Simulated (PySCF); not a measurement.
Cr(Bz)(CO)3 (C₉H₆CrO₃), SMILES [C-](#[O+])->[Cr](<-[C-]#[O+])<-[C-]#[O+].c1ccccc1 (of its parts, which are bonded in the computed structure), neutral, multiplicity 1.

The structure is a stationary point at B3LYP-D3(BJ)/def2-SVP. The spin state was assumed, not searched. The isomer is the one that the SMILES or the coordinates give; other isomers of the formula were not compared.

These are PySCF 2.14.0 with TDA-LC-ωPBE/def2-SVP values and carry that method's errors.

Vertical excitations; the highest root listed may be one member of a degenerate set. Isolated molecule, no solvent. State labels are in the subgroup Cs.

Computed UV-visible absorptions:
```
state  symmetry  energy (eV)  λ (nm)      f                                                                 main pairs
-----  --------  -----------  ------  -----  -------------------------------------------------------------------------
S1           A"         3.67     337  0.000   HOMO→LUMO+3 23 %, HOMO−1→LUMO+4 23 %, HOMO→LUMO 18 %, HOMO−1→LUMO+1 18 %
S2           A'         3.76     330  0.002    HOMO−2→LUMO+3, HOMO−2→LUMO+9, HOMO→LUMO+1, HOMO−1→LUMO (degenerate set)
S3           A"         3.76     330  0.002   HOMO−2→LUMO+4, HOMO−2→LUMO+10, HOMO−1→LUMO+1, HOMO→LUMO (degenerate set)
S4           A"         3.85     322  0.000   HOMO→LUMO 29 %, HOMO−1→LUMO+1 29 %, HOMO→LUMO+3 15 %, HOMO−1→LUMO+4 15 %
S5           A'         3.88     319  0.002  HOMO→LUMO+4 35 %, HOMO−1→LUMO+3 35 %, HOMO→LUMO+10 7 %, HOMO−1→LUMO+9 7 %
S6           A'         3.98     311  0.002                                         HOMO−1→LUMO 36 %, HOMO→LUMO+1 36 %
T1           A"         3.17     391      0                             HOMO−2→LUMO+4, HOMO−2→LUMO+10 (degenerate set)
T2           A'         3.17     391      0                              HOMO−2→LUMO+3, HOMO−2→LUMO+9 (degenerate set)
```
Triplets are in the Tamm–Dancoff approximation.
